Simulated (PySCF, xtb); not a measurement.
C₃H₇ClOSi, SMILES O=CCC[SiH2]Cl.

GFN2-xTB in xtb 6.7.1 at its own geometry gives an orbital gap of 3.09 eV and a dipole moment of 5.09 D.

Geometry: PBE0-D3(BJ)/def2-SVP. The structure was generated by enumeration, and PubChem lists no compound with its InChIKey, so it may never have been made. The values are those of a single conformer.

Question: What does PBE0/def2-TZVP in PySCF give? (Estimate from the structure and the level; the computed values follow.)

Answer: gap 6.85 eV (levels -8.17 and -1.32 eV), dipole 4.50 D.
